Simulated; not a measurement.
Results of a calculation; reference values are marked as such.
Cd+, 47 electrons, occupied as [Kr] 4d10 5s1 (the NIST ground configuration).

Code: a radial shooting solver on a logarithmic mesh with Libxc functionals. Model: non-relativistic Kohn-Sham, PBE, spin-unpolarised, spherical densities, point nucleus; relativity is left out, which matters for an element this heavy.

Energy parts (eV):
part                       energy
total                 -148757.321
kinetic                148696.337
electron-nucleus      -353739.893
Hartree                 60382.510
exchange-correlation    -4096.274

Orbitals (lengths in bohr, moments of r in powers of bohr; <r^-3> diverges for s and p1/2; r(max) is where P^2 peaks):
\begin{tabular}{lrrrrrr}
orbital & occ. & eigenvalue (eV) & r(max) & <r^-3> & <r^4> & <1/r> \\ \hline
1s & 2 & -25657.51 & 0.02099 & - & 4.577e-06 & 47.48 \\
2s & 2 & -3735.268 & 0.1165 & - & 0.0008349 & 10.82 \\
2p & 6 & -3482.742 & 0.09128 & 3555 & 0.0005498 & 10.82 \\
3s & 2 & -700.1823 & 0.3360 & - & 0.03773 & 3.867 \\
3p & 6 & -597.6059 & 0.3225 & 632.9 & 0.03722 & 3.785 \\
3d & 10 & -407.7977 & 0.2663 & 99.48 & 0.03286 & 3.637 \\
4s & 2 & -106.5686 & 0.8221 & - & 1.325 & 1.506 \\
4p & 6 & -73.7546 & 0.8571 & 106.8 & 1.863 & 1.390 \\
4d & 10 & -21.1550 & 0.9750 & 10.37 & 7.341 & 1.069 \\
5s & 1 & -12.3544 & 2.330 & - & 119.3 & 0.4607 \\
\end{tabular}

The highest occupied level is 5s at -12.354 eV. The density falls to 0.001 e/bohr^3 at r = 3.91 bohr. Summed over all electrons, <r^2> = 38.94 bohr^2, which gives a Langevin (diamagnetic) susceptibility term of -30.8 x 10^-6 cm^3/mol. For comparison, the ionisation energy in NIST's Atomic Spectra Database is 16.908 eV (measured). In exact Kohn-Sham theory the highest level is minus the ionisation energy, but local and semilocal functionals leave it too shallow, through self-interaction and a potential that decays too fast; potentials with the right tail come closer. The electron density at the nucleus is 7.767e+04 e/bohr^3.

Beside tabulated values, note that spin-unpolarised runs miss the spin-polarisation part of the exchange energy of open shells.

Time and hardware: the calculation behind this took 0.09 s of wall time on one thread (processor not recorded).
